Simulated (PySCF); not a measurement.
A survey of ²⁹Si NMR shifts

Level of theory: GIAO PBE0/pcSseg-1 shieldings, geometry: GFN2-xTB, in PySCF (equivalent nuclei averaged, one conformer, relativity neglected, no solvent).

Shieldings were converted by a linear fit to measured shifts: ²⁹Si: δ = 279.94 − 0.822σ (rms 8.9 ppm, 72 shifts, 25.8 ppm with the 6 outliers that the fit left out vs TMS, solution or neat liquid). A few per cent of atoms miss by over 2 rms, more outside the fitted compound classes.

Question: Give the ²⁹Si shifts of `CC#C[Si@@H](O)SC[SiH2]C`, `C=CO/C=C1/C[SiH2]C1=C`, `C=C[Si@@H](Cl)[SiH]1CC=CC1`, `CO[SiH2][SiH]1COC1`, `C=N[Si@@H]1S[SiH2]CCN1C`.

Answer: 
```csv
compound,environment,δ (ppm)
[CH3:1][C:2]#[C:3][Si@@H:4]([OH:5])[S:6][CH2:7][SiH2:8][CH3:9],"Si4: silicon bonded to C, O, S, H",-30.8
[CH3:1][C:2]#[C:3][Si@@H:4]([OH:5])[S:6][CH2:7][SiH2:8][CH3:9],"Si8: silicon bonded to 2 C, 2 H",-40.1
C=CO/C=C1/C[SiH2]C1=C,"silicon bonded to 2 C, 2 H, in a 4-membered ring",-46.8
[CH2:1]=[CH:2][Si@@H:3]([Cl:4])[SiH:5]1[CH2:6][CH:7]=[CH:8][CH2:9]1,"Si3: silicon bonded to C, Cl, Si, H",-12.5
[CH2:1]=[CH:2][Si@@H:3]([Cl:4])[SiH:5]1[CH2:6][CH:7]=[CH:8][CH2:9]1,"Si5: silicon bonded to 2 C, Si, H, in a 5-membered ring",-36.4
[CH3:1][O:2][SiH2:3][SiH:4]1[CH2:5][O:6][CH2:7]1,"Si3: silicon bonded to O, Si, 2 H",-21.3
[CH3:1][O:2][SiH2:3][SiH:4]1[CH2:5][O:6][CH2:7]1,"Si4: silicon bonded to 2 C, Si, H, in a 4-membered ring",-26.0
[CH2:1]=[N:2][Si@@H:3]1[S:4][SiH2:5][CH2:6][CH2:7][N:8]1[CH3:9],"Si3: silicon bonded to 2 N, S, H, in a 6-membered ring",-30.6
[CH2:1]=[N:2][Si@@H:3]1[S:4][SiH2:5][CH2:6][CH2:7][N:8]1[CH3:9],"Si5: silicon bonded to C, S, 2 H, in a 6-membered ring",-32.3
```

Question: Order these by ²⁹Si shift, lowest first.
A. C=C1C=C([SiH2]C)C=CO1
B. C=C/C=C(\F)[Si@@H](C)P
C. Cc1ncoc1N([SiH3])[SiH3]

Answer: C (-48.6 ppm, silicon bonded to N, 3 H), A (-39.4 ppm, silicon bonded to 2 C, 2 H), B (-31.1 ppm, silicon bonded to 2 C, P, H).

Time and hardware: 8 timed runs behind this (PBE0/pcSseg-1 NMR shielding; inputs of 17 to 21 atoms) took 50 to 95 s of wall time each (median 78 s), on one thread of various Arm Neoverse and Intel Xeon processors. The hosts were shared with other jobs, which can slow a run.
